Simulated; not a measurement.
Values are calculated unless marked as measured or tabulated.
The promethium ion Pm39+, configuration [Ar] 3d4. Code: a radial shooting solver on a logarithmic mesh with Libxc functionals. Model: scalar-relativistic Kohn-Sham, r2SCAN, spin-polarised, spherical densities, finite nucleus; open shells are filled with parallel spins first (spin-orbit coupling, left out, can overturn this in heavy ions); meta-GGA in the generalised Kohn-Sham scheme; Fermi nuclear charge, rms radius 4.962 fm.

Normalised radial functions P(r) = r R(r), r in bohr:

```
   r/bohr * 3s up, o 3p down (the largest magnitude, 2.28, reaches the edge; | marks zero, & curves that meet)
 0.002131                             o   *
 0.002709                             o    *
 0.003417                             o     *
 0.004343                             |o     *
 0.005521                             |o      *
 0.007019                             | o      *
 0.008852                             | o       *
  0.01125                             |  o      *
  0.01431                             |    o   *
  0.01819                             |      &
  0.02293                             |   *    o
  0.02916                             *           o
  0.03706                       *     |             o
  0.04712                 *           |               o
  0.05942             *               |              o
  0.07554              *              |           o
  0.09603                    *        |   o
   0.1221                      o      | *
    0.154           o                 |              *
   0.1957   o                         |                        *
   0.2488   o                         |                          *
   0.3163         o                   |                   *
   0.3989                  o          |          *
   0.5071                         o   |   *
   0.6446                            o|*
   0.8195                             &
    1.033                             &
    1.314                             &
```

3s up: eigenvalue -3376.8 eV, 2 radial nodes at r = 0.0286, 0.118 bohr, <r> = 0.246 bohr, 90 % of the charge inside 0.358 bohr. 3p down: eigenvalue -3108.4 eV, 1 radial node at r = 0.105 bohr, <r> = 0.242 bohr, 90 % of the charge inside 0.359 bohr.

Time and hardware: the calculation behind this needed 0.18 s of wall time on one thread (processor not recorded).
